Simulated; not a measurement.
Pulling on the N5–H6 bond in AlH6N (SMILES N.[AlH3]) (multiplicity 1 held, fragments rigid). Energies count from the point at 1.016 Å.
Geometry at that point (charge 0, multiplicity 1):
```xyz
8

Al    -0.646    -0.109     0.477
H      0.067    -0.815     1.718
H     -1.093     1.414     0.653
H     -1.525    -1.027    -0.489
N      1.008     0.169    -0.743
H      0.747     0.623    -1.614
H      1.445    -0.719    -0.973
H      1.705     0.750    -0.286
```

Unrestricted levels (U-) break spin symmetry where that is lower. Active spaces are followed from a long bond inwards. Curves can end on different states.

Frozen-core correlation.

Run with Gaussian orbitals. Values without a source in brackets are computed.

Problem. What energy at R = 3.251 Å does U-MP2/cc-pV(D+d)Z give?

Solution. 508 kJ/mol

Doubts at one or more of the structures used: a spin-contaminated determinant (U-MP2/cc-pV(D+d)Z).
